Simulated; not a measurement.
`ClC1B[SiH2][SiH2]1`. Total charge 0; spin multiplicity 1. All single points use the PBE0-D4/def2-TZVP geometry.

```xyz
11

Cl    2.596   -0.236   -1.385
C     1.270    0.292   -0.349
B    -0.062    0.749   -0.927
Si   -1.487    0.726    0.433
Si    0.074   -1.053    0.472
H     1.680    0.781    0.536
H    -0.364    0.407   -2.035
H    -1.355    1.422    1.738
H    -2.894    0.517    0.025
H     0.621   -1.319    1.823
H    -0.080   -2.286   -0.330
```

What is the dipole moment at ωB97M-V/def2-TZVPP? (Estimate.)

The program gave: 2.07 D, with components (-1.42, 0.14, 1.50) D in this frame, pointing from negative to positive charge.

And with PBE, r2SCAN, B3LYP? (Best estimate.)

The program gave: PBE 1.88 D, r2SCAN 2.01 D, B3LYP 2.04 D.

Give the Mulliken charges with ωB97M-V, B3LYP, PBE in def2-TZVPP. (An estimate is asked.)

Computed: 
```csv
atom,ωB97M-V,B3LYP,PBE
Cl1,-0.10,-0.14,-0.13
C2,-0.15,-0.07,-0.03
B3,-0.14,-0.02,-0.04
Si4,-0.02,0.04,0.01
Si5,0.10,0.17,0.12
H6,0.17,0.15,0.15
H7,0.12,0.05,0.04
H8,0.00,-0.05,-0.04
H9,-0.01,-0.05,-0.04
H10,0.01,-0.04,-0.02
H11,0.01,-0.04,-0.03
```

B3LYP here is the variant with VWN-RPA as its local correlation; programs differ in this.

Wall-clock times of runs on this molecule (11 atoms): PBE0-D4/def2-TZVPP single point, 5.5 s; B97M-V/def2-TZVPP single point, 15 s; wB97M-V/def2-TZVPP single point, 19 s; PBE0-D4/def2-TZVP relaxation, 69 s; PBE0-D4/def2-TZVP vibrational analysis, 3.8 min. They ran on 4 threads of Arm Neoverse V1 (where recorded). Some hosts were shared, and the program was a development build.
